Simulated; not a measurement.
Input:

```yaml
crystal:
  periodic: [false, false, false]
  atoms:
    - { symbol: Sn, position_ang: [-0.810195, 1.875094, 0.658557] }
    - { symbol: H, position_ang: [-1.118843, 0.200113, 0.746125] }
    - { symbol: H, position_ang: [-0.744361, 2.355233, -0.981427] }
    - { symbol: H, position_ang: [-2.131888, 2.679381, 1.401165] }
    - { symbol: H, position_ang: [0.626705, 2.266827, 1.484448] }
    - { symbol: H, position_ang: [1.170637, -0.708487, -0.668426] }
    - { symbol: O, position_ang: [1.611014, 0.132288, -0.860303] }
    - { symbol: H, position_ang: [-0.545825, -1.5856, 0.319936] }
    - { symbol: "N", position_ang: [-0.121732, -2.480967, 0.079854] }
    - { symbol: H, position_ang: [1.298335, 0.353307, -1.744435] }
    - { symbol: H, position_ang: [-0.038965, -2.55624, -0.929916] }
    - { symbol: H, position_ang: [0.805116, -2.530851, 0.494521] }
basis:
  gaussian: { orbitals: def2-SVP }
hamiltonian:
  xc: pbe0
  dispersion: d4
relax:
  f_tol: 0.03
  max_steps: 50
```

Run as:

```bash
$ dft run input.yaml --threads 2 --pin off --max-ram 3072MiB --backend cpu --events-out ev --progress --plain --runs-dir out
```

Hardware: 2 threads of Arm Neoverse V2, on a shared host.

Problem. Roughly how long does this run take, and how much memory?

Solution. 16 s, with a peak of 0.21 GiB, for 7 ionic steps.
